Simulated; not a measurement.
Values are calculated unless marked as measured or tabulated.
Q: Es2+, configuration [Rn] 5f11. Code: a radial shooting solver on a logarithmic mesh with Libxc functionals. Model: Dirac Kohn-Sham, RPBE, spin-unpolarised, spherical densities, finite nucleus; open shells are shared between the two j in proportion to 2j + 1; Fermi nuclear charge, rms radius 5.85 fm (estimated from 0.836 A^(1/3) + 0.57 fm). Some entries of the table are withheld. Estimate them.

orbital,occ.,eigenvalue (eV),<r> (bohr)
1s1/2,2,-138605.2,0.01220
2s1/2,2,-26647.61,0.05032
2p1/2,2,-25798.97,(1)
2p3/2,4,-20250.32,(2)
3s1/2,2,-6890.440,0.1315
3p1/2,2,-6494.127,(3)
3p3/2,4,-5191.226,(4)
3d3/2,4,(5),0.1227
3d5/2,6,(6),0.1285
4s1/2,2,-1837.532,0.2839
4p1/2,2,-1653.076,0.2809
4p3/2,4,-1301.044,0.3193
4d3/2,4,-1009.153,0.3132
4d5/2,6,-946.2891,0.3243
4f5/2,6,-561.7002,0.3076
4f7/2,8,-544.3535,0.3129
5s1/2,2,(7),0.5788
5p1/2,2,-354.5301,0.5966
5p3/2,4,-264.3415,0.6776
5d3/2,4,-153.2090,0.7429
5d5/2,6,-139.8363,0.7708
6s1/2,2,(8),1.281
6p1/2,2,-49.6632,1.427
6p3/2,4,-35.8303,1.697
5f5/2,4.71429,-19.7820,1.126
5f7/2,6.28571,-17.9882,1.168
7s1/2,0,-15.5812,3.296
6d3/2,0,-13.5050,2.620
6d5/2,0,-12.7468,2.763

A: 
(1) 2p1/2 <r> (bohr): 0.04025
(2) 2p3/2 <r> (bohr): 0.05148
(3) 3p1/2 <r> (bohr): 0.1229
(4) 3p3/2 <r> (bohr): 0.1430
(5) 3d3/2 eigenvalue (eV): -4565.966
(6) 3d5/2 eigenvalue (eV): -4313.653
(7) 5s1/2 eigenvalue (eV): -430.3395
(8) 6s1/2 eigenvalue (eV): -72.0441

Time and hardware: the calculation behind this took 0.21 s on one thread (processor not recorded).
